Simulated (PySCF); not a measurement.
# Electron correlation in Po(2+) (polonium, charge +2)

[Xe] 4f14 5d10 6s2 6p2, high-spin 3P determinant. All numbers are calculated (PySCF 2.14, the spin-free X2C one-electron Hamiltonian (Gaussian nucleus), in x2c-TZVPPall (11s7p6d3f, 83 functions)). Frozen: [Kr] 4d10 4f14; 22 electrons correlated.

```tsv
level	correlation energy (mhartree)
CCSD	-476.71
(T)	-7.60
CCSD(T)	-484.31
```

Diagnostics: T1 = 0.0053, D1 = 0.0250, largest double amplitude 0.056.

Question: Is a single reference adequate?

Answer: Yes, within this model without spin-orbit coupling: T1 lies below 0.03 and no double amplitude reaches 0.07.

This basis was not built for core-valence correlation, so the inner-shell part is incomplete.

Spin-orbit coupling is strong in this species, so the high-spin LS determinant is a model state.
